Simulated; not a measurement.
Mt, configuration [Rn] 5f14 6d7 7s2 (a chosen configuration; the ground configuration is not known). Method: scalar-relativistic Kohn-Sham, LDA (Slater exchange, Perdew-Wang correlation), spin-unpolarised, spherical densities, point nucleus; computed with a radial shooting solver on a logarithmic mesh with Libxc functionals.

Unscreened Slater integrals over Kohn-Sham orbitals (cm^-1).

integral    value
F0(6d,6d)  100540
F2(6d,6d)   51967
F4(6d,6d)   34243
F0(6d,7s)   83112
G2(6d,7s)   30883
F0(6d,5f)  128710
F2(6d,5f)   36075
F4(6d,5f)   17614
G1(6d,5f)   12743
G3(6d,5f)   11111
G5(6d,5f)  8859.6
F0(6d,6p)  119330
F2(6d,6p)   55803
G1(6d,6p)   60908
G3(6d,6p)   38126
F0(7s,7s)   74164
F0(7s,5f)   95335
G3(7s,5f)  3791.9
F0(7s,6p)   91241
G1(7s,6p)  9906.0
F0(5f,5f)  255580
F2(5f,5f)  129720
F4(5f,5f)   86212
F6(5f,5f)   63951
F0(5f,6p)  183730
F2(5f,6p)   74819
G2(5f,6p)   37873
G4(5f,6p)   29787
F0(6p,6p)  156880
F2(6p,6p)   85847

Derived for the open shells (J is the average intra-shell exchange parameter used in DFT+U). 6d: Racah B = F2/49 - 5 F4/441 = 672.3 cm^-1, C = 35 F4/441 = 2718 cm^-1, C/B = 4.04, F4/F2 = 0.659, J = (F2 + F4)/14 = 6158 cm^-1.

Time and hardware: the calculation behind this needed 0.23 s of wall time on one thread (processor not recorded).
